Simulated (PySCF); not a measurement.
Isomers C5H12N2Si:

A. `N1([SiH3])N=C(CC)CC1`
B. `C=CCN([SiH3])/N=C/C`
C. `CN([SiH3])/N=C\C1CC1`

Spectrum 1. 1H NMR (300 MHz, computed): δ 5.75 (d, 1H), 5.02 (s, 3H), 3.32 (s, 3H), 1.66 (m, 1H), 0.82 (m, 2H), 0.48 (m, 2H). 13C{1H} NMR (computed): δ 142.5 (CH), 49.8 (CH3), 15.4 (CH), 10.1 (CH2).

Spectrum 2. 1H NMR (300 MHz, computed): δ 6.79 (q, 1H), 6.26 (m, 1H), 5.31 (m, 1H), 5.23 (m, 1H), 4.54 (s, 3H), 3.99 (d, 2H), 2.09 (d, 3H). 13C{1H} NMR (computed): δ 147.4 (CH), 131.3 (CH), 120.6 (CH2), 67.0 (CH2), 23.6 (CH3).

Spectrum 3. 1H NMR (300 MHz, computed): δ 4.84 (s, 3H), 3.57 (m, 2H), 2.82 (m, 2H), 2.38 (q, 2H), 1.09 (t, 3H). 13C{1H} NMR (computed): δ 151.3 (C), 50.1 (CH2), 36.3 (CH2), 27.9 (CH2), 15.4 (CH3).

Theoretical values (PySCF 2.14): structure optimised with GFN2-xTB, PBE0/pcSseg-1 with gauge-including orbitals. No solvent model, averaged over atoms made equivalent by symmetry, fast rotation or ring inversion, single conformer, non-relativistic Hamiltonian.

Chemical shifts δ = σref − σ; 1H (31.72 ppm) and 13C (186.93 ppm) against TMS, all at this level. Where no couplings were computed, multiplicities follow the n + 1 count of equivalent neighbours, and m marks all less simple cases (inequivalent or close neighbours, rings, F or P nearby). Shifts are as computed. Against solution values, carbons near 30 ppm lie about +3 ppm off and those near 130 ppm about +5 ppm. Of 1211 compounds with measured shifts, 218 miss one by over three times the rms of a fit or turn the order of signals round; such compounds aren't used in these exercises.

Problem. Match each spectrum to its structure.

Solution. 1–C, 2–B, 3–A.

- Spectrum 1 (C): 4 13C signals; δC 49.8 is a methyl carbon bonded to N; δC 15.4 is a three-membered-ring carbon.
- Spectrum 2 (B): 5 13C signals; δC 147.4 is an alkene CH; δC 120.6 is a terminal =CH2 carbon.
- Spectrum 3 (A): 5 13C signals; δC 50.1 is an sp3 CH2 bonded to N; δC 36.3 is an sp3 CH2 in a ring.

Run times: 3 timed runs behind this (PBE0/pcSseg-1 NMR shielding; inputs of 20 atoms) took 73 s to 1.7 min of wall time each, on one thread of Arm Neoverse V1 (where recorded). Some hosts were shared with other jobs, which can slow a run.
